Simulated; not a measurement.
Consider the ligand exchange at the Si–Se bond: `[SiH3][Se][GeH3]` + `ClC[TeH]` → `[SiH3][Te]CCl` + `[GeH3][SeH]`.

Program: an electronic-structure code. Geometries: PBE0-D4/def2-TZVP. ΔE: electronic, gas phase. CCSD(T)/CBS adds triple-zeta CCSD(T) − MP2 to the extrapolated MP2 energy (def2 sets, frozen cores). Functionals use def2-TZVPP. Elements past krypton have def2 core potentials. For Ge, Se, Te outer-core shells are correlated without core-valence functions, which leaves a few kJ/mol of doubt a bond. Scalar relativity is left out up to krypton. Each species was taken in one conformer, which may not be the lowest.

(1) Is it downhill or uphill in electronic energy at CCSD(T)/CBS, and by how much? (Estimate.)

(2) What do these levels give: LDA (SPW92), r2SCAN-D4, B97M-V, BHLYP-D4, PBE, r2SCAN? (Estimate.)

Largest T1 diagnostic among the species: 0.010.

## Answers

(1) The calculation gave: Uphill: ΔE = +8.4 kJ/mol.

(2) The calculation gave: LDA (SPW92) 4.7, r2SCAN-D4 6.5, B97M-V 9.9, BHLYP-D4 8.8, PBE 3.3, r2SCAN 6.5 kJ/mol.

From BLYP to BHLYP (50 % exact exchange), in def2-TZVPP and without D4, ΔE moves by +4.0 kJ/mol. Leaving LDA and LC-ωPBE aside and taking each functional with its dispersion term where it has one, the values, not all of them listed here, spread over 5.9 kJ/mol, from PBE-D4 to B97M-V.

Wall times of runs on species here (6 to 9 atoms): PBE-D4/def2-TZVPP single point (4 runs), 1.6 to 2.6 s each; PBE0-D4/def2-TZVP vibrational analysis (4 runs), 59 s to 2.4 min each. They ran on 2 to 4 threads of various Arm Neoverse and Intel Xeon processors. The hosts were shared, so the times are rough. The program was a development build.
